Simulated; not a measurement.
Ideal-gas functions of C$_{2}$H$_{3}$FSSi, SMILES `F[SiH]1CC1=S` at 400 K and 1 bar, from a frequency run at PBE0-D4/def2-TZVP.

Molar mass 106.2 g/mol, point group C1 (symmetry number 1), electronic degeneracy 1, moments of inertia 55.995, 309.094, 333.65 u Å². Harmonic wavenumbers (cm⁻¹, unscaled): 87, 209, 227, 365, 537, 560, 605, 666, 780, 892, 928, 940, 1024, 1329, 1375, 2275, 3044, 3161.

Use S(trans) = R[1.5 ln M + 2.5 ln T − 1.1517]; rotational temperatures θ = 24.2544 K / I; S(rot) = R[ln(√π/σ · √(T³/θAθBθC)) + 1.5]; for each mode x = 1.438777 ν̃/T, S = R[x/(eˣ − 1) − ln(1 − e⁻ˣ)] and H = RT x/(eˣ − 1); 1 cm⁻¹ = 0.0119627 kJ/mol; R = 8.31446 J/(mol·K).

Problem. By hand: the entropy, in J/(mol·K).

Solution. Translation 173.1. Rotation: θ = 0.4332, 0.0785, 0.0727 K, giving 116.9. Vibration, mode by mode: 18.01, 10.88, 10.23, 6.62, 4.02, 3.77, 3.32, 2.79, 2.02, 1.47, 1.32, 1.28, 1.00, 0.41, 0.35, 0.02, 0.00, 0.00, in all 67.5. Electronic 0.0. Sum 357.5 J/(mol·K).

Problem. By hand: H − E and G − E in kJ/mol, counted from the electronic energy.

Solution. Zero-point energy ½ × 19004 × 0.0119627 = 113.7; thermal vibration 15.1; translation, rotation and pV give 4 RT = 13.3. H − E = 142.1 kJ/mol, and G − E = 142.1 − 400 × 357.5/1000 = -0.9 kJ/mol.

Vibration gives 19 % of the entropy, 18.0 J/(mol·K) of it from the mode under 150 cm⁻¹: soft modes count most, and the harmonic formula is weakest for them. The sum counts one conformer and one mirror image; others add a mixing term.

Wall-clock times of runs on this molecule (8 atoms): PBE0-D4/def2-TZVP relaxation, 40 s; PBE0-D4/def2-TZVP vibrational analysis, 2.2 min. They ran on 2 threads of Intel Xeon Platinum 8488C. The hosts were shared, so the times are rough. The program was a development build.
